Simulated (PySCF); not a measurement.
Lowest triplet excitation (TDA) (eV) of eight silicon and germanium compounds: TDA-PBE beside TDA-CAM-B3LYP, computed with PySCF for isolated molecules in the bases named; differences from unrounded values. The eight are the first of their class met in an unordered collection, after screening for sound electronic states; none was chosen by its value. Each molecule has one DFT geometry for both levels.

```json
[
 {"molecule": "C3H4ClFSi, SMILES FC=C=C([SiH3])Cl", "basis": "def2-SVPD", "TDA-CAM-B3LYP": "3.98", "TDA-PBE": "3.89", "difference": "-0.09"},
 {"molecule": "C3H9ClOSi, SMILES CC[Si@](C)(O)Cl", "basis": "def2-SVPD", "TDA-CAM-B3LYP": "7.30", "TDA-PBE": "6.23", "difference": "-1.07"},
 {"molecule": "C₃H₈N₂Si, SMILES C[Si@]1(N)C=NC1", "basis": "def2-SVPD", "TDA-CAM-B3LYP": "3.37", "TDA-PBE": "3.12", "difference": "-0.24"},
 {"molecule": "AsFH₄O₂Si, SMILES O[Si](O)(F)[AsH2]", "basis": "def2-SVPD", "TDA-CAM-B3LYP": "5.80", "TDA-PBE": "5.53", "difference": "-0.28"},
 {"molecule": "C5H12Si, SMILES CCC/C=C\\[SiH3]", "basis": "def2-SVPD", "TDA-CAM-B3LYP": "3.94", "TDA-PBE": "3.98", "difference": "0.05"},
 {"molecule": "C2H10N2Si2, SMILES CN[Si@@H]1NC[SiH2]1", "basis": "def2-SVPD", "TDA-CAM-B3LYP": "5.23", "TDA-PBE": "4.45", "difference": "-0.78"},
 {"molecule": "B(Me)2(SiH3) (C₂H₉BSi), SMILES CB(C)[SiH3]", "basis": "def2-SVPD", "TDA-CAM-B3LYP": "3.98", "TDA-PBE": "3.65", "difference": "-0.34"},
 {"molecule": "C2H4Cl2Si2, SMILES [Si](C#C)(Cl)(Cl)[SiH3]", "basis": "def2-SVPD", "TDA-CAM-B3LYP": "4.73", "TDA-PBE": "4.61", "difference": "-0.12"}
]
```

TDA-PBE lies below TDA-CAM-B3LYP in 7 and above it in 1 of the eight; the mean signed difference is -0.36 and the largest -1.07 eV.
